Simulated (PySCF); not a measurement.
Spectra and structures to be paired. Computed, not measured: PySCF 2.14.0, density-fitted response routines, TDDFT CAM-B3LYP/def2-SVPD, vertical, gas phase, core orbitals frozen in the response. Geometries: PBE0-D3(BJ)/def2-SVP; one conformer of each isolated species. Triplets are in the Tamm–Dancoff approximation. Atoms past krypton carry core potentials; spin–orbit coupling is left out.

A. `CC(C)[NH][GeH3]`
B. `[H][Ge]([CH3])([CH3])[NH]C`
C. `CC(C)[Te]C(C)C`
D. `C#CCCCl`
E. `C1C[C@H]2CCC[C@@H](C1)C2`

Lowest singlet levels (six at most, fewer where fewer were computed) with oscillator strengths:

1. 6.42 eV (f 0.000); 6.73 eV (f 0.008); 6.82 eV (f 0.000); 7.38 eV (f 0.000); 7.47 eV (f 0.016); 7.60 eV (f 0.037); T1 5.33 eV
2. 7.80 eV (f 0.000); 7.84 eV (f 0.001); 8.11 eV (f 0.008); 8.42 eV (f 0.007); 8.46 eV (f 0.014); 8.50 eV (f 0.026); T1 7.58 eV
3. 5.85 eV (f 0.007); 6.41 eV (f 0.026); 6.91 eV (f 0.017); 7.13 eV (f 0.004); 7.34 eV (f 0.030); 7.52 eV (f 0.011); T1 5.55 eV
4. 5.81 eV (f 0.010); 6.61 eV (f 0.008); 6.81 eV (f 0.008); 7.07 eV (f 0.028); 7.38 eV (f 0.033); 7.71 eV (f 0.005); T1 5.55 eV
5. 3.72 eV (f 0.000); 4.92 eV (f 0.001); 5.51 eV (f 0.112); 5.79 eV (f 0.033); 6.08 eV (f 0.025); 6.09 eV (f 0.000); T1 3.26 eV

**Question.** Which spectrum belongs to which structure?

**Answer.** 1 = D, 2 = E, 3 = A, 4 = B, 5 = C.
- A: S1 at 5.85 eV, HOMO→LUMO (56%), HOMO→LUMO+1 (34%); Löwdin shares by element: HOMO nitrogen 57%, carbon 16% or more, germanium 10% (atoms not listed hold the other 18%); LUMO germanium 41%, hydrogen 14% or more, carbon 7% or more (atoms not listed hold the other 38%); HOMO -7.93 and LUMO 1.01 eV.
- B: S1 at 5.81 eV, HOMO→LUMO (63%), HOMO→LUMO+2 (13%), HOMO→LUMO+1 (12%); Löwdin shares by element: HOMO nitrogen 57%, carbon 19% or more, germanium 7% (atoms not listed hold the other 17%); LUMO carbon 29%, germanium 27% (atoms not listed hold the other 44%); HOMO -7.71 and LUMO 1.16 eV.
- C: S1 at 3.72 eV, HOMO→LUMO (88%), HOMO→LUMO+4 (10%); Löwdin shares by element: HOMO tellurium 76%, carbon 14% or more; LUMO tellurium 61%, carbon 16% or more (atoms not listed hold the other 23%); HOMO -6.81 and LUMO 0.44 eV; point group C2, 2 of its 6 listed states under f = 0.0005.
- D: S1 at 6.42 eV, HOMO→LUMO (36%), HOMO→LUMO+5 (16%), HOMO→LUMO+1 (15%); Löwdin shares by element: HOMO carbon 89% or more, hydrogen 4% or more; LUMO carbon 40% or more, chlorine 30% (atoms not listed hold the other 30%); HOMO -9.46 and LUMO 1.01 eV; point group Cs, 3 of its 6 listed states under f = 0.0005.
- E: S1 at 7.80 eV, HOMO→LUMO (92%); Löwdin shares by element: HOMO carbon 38% or more, hydrogen 6% or more (atoms not listed hold the other 55%); LUMO carbon 12% or more, hydrogen 10% or more (atoms not listed hold the other 78%); HOMO -9.25 and LUMO 1.29 eV; point group Cs, 1 of its 6 listed states under f = 0.0005.
A and B have S1 within 0.04 eV of each other; their strongest listed levels stand at 7.34 eV (f 0.030) and 7.38 eV (f 0.033).

Run times: 5 timed runs behind this (TDDFT CAM-B3LYP/def2-SVPD; inputs of 10 to 25 atoms) needed 76 s to 8.5 min of wall time each (median 1.8 min), on one thread of various Arm Neoverse and Intel Xeon processors (where recorded). Some hosts were shared, so the times are rough.
